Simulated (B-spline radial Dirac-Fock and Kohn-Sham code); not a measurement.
Elastic scattering of 118 eV electrons by neutral bohrium

The computed values come from an atomic code on a B-spline grid: relativistic (Dirac) partial waves in the static field of the Dirac-Fock atom with Furness-McCarthy exchange, without polarisation or absorption potentials. Below a few hundred eV the neglected polarisation potential matters, most of all at small angles.

Input file task.json (cfg lists n, l and occupation; rrms is the nuclear radius in fm):

```json
{"items": [{
  "Z": 107,
  "q": 0,
  "cfg": [[1, 0, 2], [2, 0, 2], [2, 1, 6], [3, 0, 2], [3, 1, 6], [3, 2, 10], [4, 0, 2], [4, 1, 6], [4, 2, 10], [4, 3, 14], [5, 0, 2], [5, 1, 6], [5, 2, 10], [5, 3, 14], [6, 0, 2], [6, 1, 6], [6, 2, 5], [7, 0, 2]],
  "A": 270,
  "rrms": 5.9733,
  "do": "elastic",
  "energies": [[118.0, 0]],
  "theta": [0, 10, 20, 30, 40, 50, 60, 70, 80, 90, 100, 110, 120, 130, 140, 150, 160, 170, 180]
}]}
```

Launch: `python xray2_run.py task.json out`

| θ (°) | dσ/dΩ (a₀²/sr) | Sherman function |
| --- | --- | --- |
| 0 | 120 | 0.000 |
| 10 | 76.5 | 0.017 |
| 20 | 23.0 | 0.052 |
| 30 | 2.94 | 0.137 |
| 40 | 0.197 | -0.863 |
| 50 | 1.33 | -0.220 |
| 60 | 1.05 | -0.164 |
| 70 | 0.151 | -0.251 |
| 80 | 0.200 | 0.073 |
| 90 | 0.514 | -0.019 |
| 100 | 0.237 | -0.269 |
| 110 | 0.197 | -0.439 |
| 120 | 1.07 | -0.040 |
| 130 | 1.62 | 0.020 |
| 140 | 0.745 | 0.080 |
| 150 | 0.0398 | 0.037 |
| 160 | 2.04 | -0.039 |
| 170 | 6.08 | -0.014 |
| 180 | 8.21 | 0.000 |

Q: What integrated cross sections go with this distribution?

A: The total elastic cross section is 35.4 a₀², the first transport cross section 12.1 a₀² and the second, weighted with (3/2) sin²θ, 9.83 a₀². The mean deflection is ⟨1 − cos θ⟩ = 0.341, and 16 % of the collisions scatter beyond 90°.

On this grid of angles the cross section has minima near 40°, 70°, 110°, 150°, from interference among the few low partial waves with large phase shifts.
